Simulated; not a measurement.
Q: Db4+, configuration [Rn] 5f14 6d1. Method: non-relativistic Kohn-Sham, PBE, spin-polarised, spherical densities, point nucleus; open shells are filled with parallel spins first (spin-orbit coupling, left out, can overturn this in heavy ions); relativity is left out, which matters for an element this heavy; computed with a radial shooting solver on a logarithmic mesh with Libxc functionals. Some entries of the table are withheld. Estimate them.

orbital  occ.  eigenvalue (hartree)  <1/r> (bohr^-1)  <r> (bohr)
1s down     1             -4859.208            104.4     0.01439
1s up       1             -4859.208            104.4     0.01439
2s up       1             -866.7626            24.91     0.05992
2s down     1             -866.7614            24.91     0.05992
2p up       3             -842.3816            24.96     0.05045
2p down     3             -842.3806            24.96     0.05045
3s up       1             -229.0632            9.925      0.1477
3s down     1             -229.0628            9.925      0.1477
3p up       3             -216.7762            9.898      0.1396
3p down     3             -216.7758            9.898      0.1396
3d up       5             -193.8113            9.866      0.1203
3d down     5             -193.8106            9.866      0.1203
4s up       1             -62.86741            4.616      0.3079
4s down     1             -62.86677            4.616      0.3079
4p up       3             -56.92564            4.548      0.3053
4p down     3             -56.92493            4.548      0.3053
4d up       5             -45.77529            4.417      0.2974
4d down     5             -45.77440            4.417      0.2974
4f up       7             -30.11518            4.225      0.2769
4f down     7             -30.11436            4.225      0.2769
5s up       1             -15.25807            2.230      0.6136
5s down     1             -15.25651            2.230      0.6136
5p up       3             -12.75914            2.144      0.6321
5p down     3             -12.75762            2.144      0.6321
5d up       5              -8.27304            1.954      0.6795
5d down     5              -8.27135            1.954      0.6795
6s up       1              -3.32841           0.9553       1.350
6s down     1              -3.30760           0.9585       1.347
5f up       7              -2.77364            1.543      0.8437
5f down     7              -2.76901            1.546      0.8419
6p up       3              -2.58871              (1)       1.482
6p down     3              -2.56411              (2)       1.478
6d up       1                   (3)           0.6582       1.909
6d down     0                   (4)           0.6593       1.908
7s up       0              -1.16900              (5)       2.933
7s down     0              -1.14248              (6)       2.923
7p up       0              -0.96551           0.3843       3.281

A: 
(1) 6p up <1/r> (bohr^-1): 0.8628
(2) 6p down <1/r> (bohr^-1): 0.8659
(3) 6d up eigenvalue (hartree): -1.47553
(4) 6d down eigenvalue (hartree): -1.44575
(5) 7s up <1/r> (bohr^-1): 0.4299
(6) 7s down <1/r> (bohr^-1): 0.4310

Cost: the calculation behind this took 3.7 s of wall time on one thread (processor not recorded).
